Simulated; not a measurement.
A set of 12 reactions (group exchange), with CCSD(T)/CBS values in kJ/mol:

```json
{"reaction": "`BB(C)CCl` + `C#C` → `C#CB(C)CCl` + BH₃", "ΔE": "-58.4"}
{"reaction": "`CC[SiH2]SC` + `C#CCC` → `C#C[SiH2]CC` + `CCSC`", "ΔE": "41.2"}
{"reaction": "`NB[SiH2]O` + `N=CS` → `B[SiH2]O` + `N=C(N)S`", "ΔE": "161.6"}
{"reaction": "`NC(F)[SeH]` + `C=C[SiH2]O` → `O[SiH2]/C=C/[SeH]` + `NCF`", "ΔE": "-27.4"}
{"reaction": "`C=C[Si](C)(N)O` + `CSC(C)F` → `C=C[Si](N)(O)F` + `CSC(C)C`", "ΔE": "-194.0"}
{"reaction": "`[SiH3][SiH2][CH2][GaH2]` + `[SiH3][GaH2]` → `[SiH3][SiH2][GaH2]` + `[SiH3][CH2][GaH2]`", "ΔE": "-9.7"}
{"reaction": "`CC[SiH2]S` + `C=C=C(O)CO` → `C=C=C(O)[SiH2]S` + `CCCO`", "ΔE": "3.5"}
{"reaction": "`C/C(Br)=[CH]\\[AlH2]` + `NC[SiH2]F` → `NC[SiH2][AlH2]` + `C/C(Br)=C\\F`", "ΔE": "245.0"}
{"reaction": "`O=CC(O)[SiH2]O` + `C1CO1` → `O=CC1CO1` + `OC[SiH2]O`", "ΔE": "20.2"}
{"reaction": "`[CH3][InH][CH2]F` + `CC(F)F` → `CC(F)(F)CF` + `[CH3][InH2]`", "ΔE": "-15.5"}
{"reaction": "`O=CCOCO` + `C=CCl` → `OC/C=C/Cl` + `O=CCO`", "ΔE": "-23.7"}
{"reaction": "`B[SiH](C)[SiH3]` + `C=CCCO` → `B[SiH](O)[SiH3]` + `C=CCCC`", "ΔE": "-122.7"}
```

Isolated molecules relaxed with PBE0-D4/def2-TZVP; ΔE leaves out vibrations. CCSD(T)/CBS adds triple-zeta CCSD(T) − MP2 to the extrapolated MP2 energy (def2 sets, frozen cores). This one scheme is used for every species. Double bonds are as drawn, so ΔE can hold a change between cis and trans. DFT in def2-TZVPP. B3LYP here is the variant with VWN-RPA as its local correlation; programs differ in this. Elements past krypton have def2 core potentials. For Br, Ga, In, Se outer-core shells are correlated without core-valence functions, which leaves a few kJ/mol of doubt a bond. Scalar relativity is left out up to krypton. Each species was taken in one conformer, which may not be the lowest.

Give the mean, mean absolute and largest difference (level minus CCSD(T)/CBS, kJ/mol) for: PBE-D4, r2SCAN-D4, B3LYP-D4, ωB97X-V, ωB97M-V, B2PLYP, PBE, PBE0, HF/def2-TZVPP, MP2/def2-TZVPP, CCSD(T)/def2-TZVPP, SCS-MP2/def2-QZVPP, HF/CBS(def2), MP2/CBS(def2). (Best estimate.)

Computed: 
| level | mean | mean absolute | largest |
| --- | --- | --- | --- |
| PBE-D4 | 1.6 | 8.6 | -34.9 |
| r2SCAN-D4 | 0.9 | 4.6 | 13.3 |
| B3LYP-D4 | 0.9 | 3.3 | 11.3 |
| ωB97X-V | 0.5 | 5.7 | -16.5 |
| ωB97M-V | 1.6 | 3.6 | 10.7 |
| B2PLYP | 0.0 | 2.0 | 5.8 |
| PBE | 1.5 | 8.7 | -36.5 |
| PBE0 | 0.1 | 6.7 | -27.9 |
| HF/def2-TZVPP | -3.5 | 6.4 | -14.1 |
| MP2/def2-TZVPP | -1.0 | 4.1 | 15.0 |
| CCSD(T)/def2-TZVPP | -0.4 | 2.2 | -6.5 |
| SCS-MP2/def2-QZVPP | -1.4 | 4.1 | 13.7 |
| HF/CBS(def2) | -3.7 | 6.8 | -15.6 |
| MP2/CBS(def2) | -0.6 | 5.4 | 21.5 |

The largest T1 diagnostic in the set is 0.014, for `O=CC(O)[SiH2]O` (customary mark 0.02).

CCSD(T)/CBS is a level of theory with its own doubt, and the functionals carry their triple-zeta basis error, so these figures describe this set and don't rank the functionals.

Wall times of runs on species here (4 to 15 atoms): PBE-D4/def2-TZVPP single point (48 runs), 0.4 to 18 s each on 2 to 4 threads, plus one NVIDIA H100 GPU for 2 of the runs; B3LYP-D4/def2-TZVPP single point (48 runs), 0.45 to 17 s each on 2 to 4 threads, plus one NVIDIA H100 GPU for 2 of the runs; wB97X-V/def2-TZVPP single point (48 runs), 0.85 to 27 s each on 2 to 4 threads, plus one NVIDIA H100 GPU for 2 of the runs; wB97M-V/def2-TZVPP single point (48 runs), 1.1 to 35 s each on 2 to 4 threads, plus one NVIDIA H100 GPU for 2 of the runs; PBE0-D4/def2-TZVP relaxation (48 runs), 2 to 71 s each on 2 to 4 threads, plus one NVIDIA H100 GPU for 3 of the runs; PBE0-D4/def2-TZVP vibrational analysis (30 runs), 3.5 s to 4.4 min each on 2 to 4 threads. They ran on various AMD EPYC, Arm Neoverse and Intel Xeon processors (where recorded). Some hosts and some GPUs were shared, and the program was a development build.
